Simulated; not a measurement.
Input:

Input:
```yaml
crystal:
  periodic: [false, false, false]
  atoms:
    - {symbol: C, position_ang: [3.21166938, 0.17924526, 0.07799400]}
    - {symbol: C, position_ang: [1.89764241, -0.39947063, 0.45265236]}
    - {symbol: C, position_ang: [0.70502449, 0.29178037, -0.21188316]}
    - {symbol: C, position_ang: [-0.63980834, -0.29134089, 0.21282498]}
    - {symbol: C, position_ang: [-1.81895708, 0.39612821, -0.45962713]}
    - {symbol: O, position_ang: [-3.07980382, -0.10230877, -0.02462939]}
    - {symbol: H, position_ang: [4.12742813, -0.37721142, 0.22225063]}
    - {symbol: H, position_ang: [3.29227621, 1.21391540, -0.22884692]}
    - {symbol: H, position_ang: [1.76273719, -0.34989181, 1.54643783]}
    - {symbol: H, position_ang: [1.88061214, -1.47078925, 0.21902992]}
    - {symbol: H, position_ang: [0.81247329, 0.22236200, -1.29888475]}
    - {symbol: H, position_ang: [0.73207068, 1.35925768, 0.03140783]}
    - {symbol: H, position_ang: [-0.75981111, -0.21127740, 1.29716855]}
    - {symbol: H, position_ang: [-0.66477198, -1.36138880, -0.02754504]}
    - {symbol: H, position_ang: [-1.72645105, 0.31792553, -1.55103922]}
    - {symbol: H, position_ang: [-1.82631194, 1.45890517, -0.21041638]}
    - {symbol: H, position_ang: [-3.12524629, -1.04139109, -0.23429373]}
basis:
  gaussian:
    orbitals: cc-pVDZ
magnetization: {spin_polarized: true, initial_magnetization: 1}
correlation: {method: ccsd_t, electrons: outside_noble_gas}
```

Question: What final total energy does it print?

Answer: -271.55111 Eh (CCSD(T)/cc-pVDZ). The basis has 139 functions.

It need not be the lowest isomer of its formula.
